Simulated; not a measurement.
Isoelectronic series with 37 electrons, all held in the configuration [Kr] 5s1, which need not be the ground one along the series. All-electron calculation, scalar-relativistic Kohn-Sham, LDA (Slater exchange, Perdew-Wang correlation), spin-polarised, spherical densities, point nucleus; open shells are filled with parallel spins first (spin-orbit coupling, left out, can overturn this in heavy ions). Program: a radial shooting solver on a logarithmic mesh with Libxc functionals. Total energies (hartree) and orbital eigenvalues (eV) (* marks an orbital that is empty in some or all of the ions):

ion    E (hartree)   5s down*      5s up    4p down      4p up    4s down
Rb     -2977.65087    -1.9866    -2.5464   -15.9344   -16.0074   -31.8893
Mo5+   -4038.64387   -49.0792   -50.4738  -105.0836  -105.3517  -132.3957
Ag10+  -5279.28483  -130.3816  -132.4191  -244.4275  -244.8409  -284.4662
Te15+  -6703.44542  -242.5585  -245.2073  -430.1014  -430.6496  -484.8004
La20+   -8316.2475  -385.1643  -388.4144  -661.4046  -662.0847  -733.4304
Sm25+  -10123.9248  -558.4682  -562.3162  -938.4032  -939.2152  -1031.323
Ho30+  -12133.9228  -763.1102  -767.5551  -1261.509  -1262.455  -1380.009
Hf35+  -14355.1016  -1000.013  -1005.054  -1631.346  -1632.429  -1781.509
Ir40+  -16798.0352  -1270.371  -1276.008  -2048.700  -2049.926  -2238.368
Pb45+  -19475.4348  -1575.683  -1581.914  -2514.498  -2515.872  -2753.740
Fr50+  -22402.7515  -1917.809  -1924.630  -3029.796  -3031.325  -3331.540
U55+   -25599.0553  -2299.067  -2306.473  -3595.781  -3597.474  -3976.665
Bk60+  -29088.3603  -2722.386  -2730.366  -4213.765  -4215.635  -4695.340
No65+  -32901.7092  -3191.534  -3200.074  -4885.191  -4887.253  -5495.650

Time and hardware: 14 timed runs behind this needed 0.2 to 4 s of wall time each (median 0.21 s), on one thread of AMD EPYC 7R43. The hosts were shared, so the times are rough.
